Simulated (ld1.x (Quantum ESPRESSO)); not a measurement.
**Pseudopotential generation for polonium: TM semilocal, PBE, scalar-relativistic.**

```
Element                 : polonium
Generator               : ld1.x (Quantum ESPRESSO) 7.5
Type                    : norm-conserving Troullier–Martins (semilocal form)
Functional              : PBE
Relativity              : scalar-relativistic
Frozen core             : [Xe] 4f14 5d10
Valence charge          : 6
Reference configuration : 6s2 6p2 (charge +2)
Partial waves           : 6p (bound): rc 1.60 bohr; 6s (bound): rc 1.85 bohr
Local potential         : the s channel
Core correction         : a·sin(br)/r model core inside 1.20 bohr
```

Poles of the logarithmic derivatives, all-electron (AE) and pseudo (PS). s: poles at 1.3 (AE) and 1.1 (PS) Ry. p: poles at 4.3 (AE) and -0.0 (PS) Ry. Test radius 1.99 bohr.

* Cutoffs needed: 90 Ry and 120 Ry (the cutoffs (Ry, on a coarse ladder) from which the occupation-weighted sum of valence levels, in a spherical-Bessel basis at the reference potential, stays within 10 and 1 mRy of its value at 400 Ry)
* Ghost test: no extra level below or beside the all-electron valence levels (p, s tested); the semilocal form is local in each channel, so this says nothing of the separable form that plane-wave codes build from it (spherical-Bessel basis up to 400 Ry, 20 bohr box)
* Largest excitation error: -45 meV (all-electron minus pseudo) for 6s0 6p6, out of 7 test configurations

Run time: the calculation behind this needed 2.3 s on one thread (processor not recorded).
